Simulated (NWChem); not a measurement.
```csv
,SMILES,formula,geometry optimised at
A,[F][PbH],"PbHF, singlet",PBE0-D3(BJ)/def2-TZVP
B,OB(O)C[SiH3],CH7BO2Si,PBE-D3(BJ)/def2-SVP
C,[NH2][Pb][SH],"PbNH3S, singlet",PBE-D3(BJ)/def2-SVP
D,C=Cc1ccc2ccsc2c1,C10H8S,PBE-D3(BJ)/def2-SVP
```

### Question
Rank by dipole moment, lowest first, as NWChem gives it at Hartree-Fock/def2-SVP; def2 core potentials past Kr. Flexible species stand in one conformer each, which need not be the lowest.

### Answer
D (0.90 D), B (3.10 D), C (3.56 D), A (4.19 D)
